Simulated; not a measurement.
All-electron atom: the seaborgium ion Sg3+ in [Rn] 5f14 6d2 7p1 (not the ground configuration).

Calculated with a radial shooting solver on a logarithmic mesh with Libxc functionals: Dirac Kohn-Sham, PBE, spin-unpolarised, spherical densities, finite nucleus; open shells are shared between the two j in proportion to 2j + 1; Fermi nuclear charge, rms radius 5.97 fm (estimated from 0.836 A^(1/3) + 0.57 fm).

Energy parts (eV):
| part | energy |
|---|---|
| total | -1108683.25 |
| kinetic | 1495388.94 |
| electron-nucleus | -2986634.51 |
| Hartree | 399646.34 |
| exchange-correlation | -17084.01 |

Orbitals (lengths in bohr, moments of r in powers of bohr):
orbital      occ.  eigenvalue (eV)       <r^4>
1s1/2           2        -165148.1   8.828e-08
2s1/2           2        -32703.27  0.00001101
2p1/2           2        -31772.46   5.923e-06
2p3/2           4        -23801.74  0.00001509
3s1/2           2        -8640.029   0.0003930
3p1/2           2        -8194.608   0.0003217
3p3/2           4        -6291.968   0.0006321
3d3/2           4        -5593.729   0.0003853
3d5/2           6        -5246.871   0.0004606
4s1/2           2        -2405.452    0.007492
4p1/2           2        -2192.292    0.007322
4p3/2           4        -1662.532     0.01318
4d3/2           4        -1328.798     0.01279
4d5/2           6        -1238.493     0.01483
4f5/2           6        -799.1277     0.01285
4f7/2           8        -773.2161     0.01377
5s1/2           2        -606.6315      0.1150
5p1/2           2        -514.8164      0.1288
5p3/2           4        -370.4711      0.2343
5d3/2           4        -236.4718      0.3349
5d5/2           6        -215.4964      0.3952
5f5/2           6         -63.0550       1.317
5f7/2           8         -59.3376       1.482
6s1/2           2        -121.5219       2.408
6p1/2           2         -91.6181       3.474
6p3/2           4         -65.9547       7.350
6d3/2         0.8         -33.0052       25.35
6d5/2         1.2         -30.9815       30.97
7p1/2    0.333333         -24.7261       121.9
7p3/2    0.666667         -20.7411       219.7

The highest occupied level is 7p3/2 at -20.741 eV. The electron density at the nucleus is 2.052e+07 e/bohr^3. The density falls to 0.001 e/bohr^3 at r = 4.23 bohr.

Run time: the run behind this took 0.31 s of wall time on one thread (processor not recorded).
